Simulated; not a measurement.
Results of a calculation; reference values are marked as such.
Fr42+, 45 electrons, occupied as [Kr] 4d9 (the NIST ground configuration). Level of theory: scalar-relativistic Kohn-Sham, SCAN, spin-unpolarised, spherical densities, finite nucleus; meta-GGA in the generalised Kohn-Sham scheme; Fermi nuclear charge, rms radius 5.6951 fm (a radial shooting solver on a logarithmic mesh with Libxc functionals).

Normalised radial functions P(r) = r R(r), r in bohr:

```
   r/bohr * 3p, o 4s, + 4d (the largest magnitude, 2.68, reaches the edge; | marks zero, & curves that meet)
0.0005785                             & o
0.0007472                             & o
0.0009653                             &  o
 0.001247                             &  o
 0.001611                             &   o
 0.002081                             +*  o
 0.002709                             +*   o
   0.0035                             +*   o
 0.004521                             + *   o
 0.005839                             +  *  o
 0.007543                             +   * o
 0.009744                             +    o*
  0.01259                             +  o    *
  0.01626                             |&         *
    0.021                          o  |+            *
  0.02713                       o     | +             *
  0.03533                    o        |   +           *
  0.04563                     o       |     +       *
  0.05895                        o    |      * +
  0.07614                         *   |  o        +
  0.09836            *                |         o +
   0.1271   *                         |        +   o
   0.1641  *                          | +   o
    0.212         *          +o       |
   0.2739          o +     *          |
   0.3538         o+              *   |
    0.457               +o           *|
    0.595                       +o    *
   0.7686                           +o*
   0.9929                             &
    1.283                             &
    1.657                             &
```

3p: eigenvalue -5619.1 eV, 1 radial node at r = 0.0693 bohr, <r> = 0.162 bohr, 90 % of the charge inside 0.242 bohr. 4s: eigenvalue -2769.6 eV, 3 radial nodes at r = 0.0170, 0.0698, 0.186 bohr, <r> = 0.328 bohr, 90 % of the charge inside 0.465 bohr. 4d: eigenvalue -2174.8 eV, 1 radial node at r = 0.173 bohr, <r> = 0.344 bohr, 90 % of the charge inside 0.502 bohr.

Time and hardware: the calculation behind this took 0.11 s (wall time) on one thread (processor not recorded).
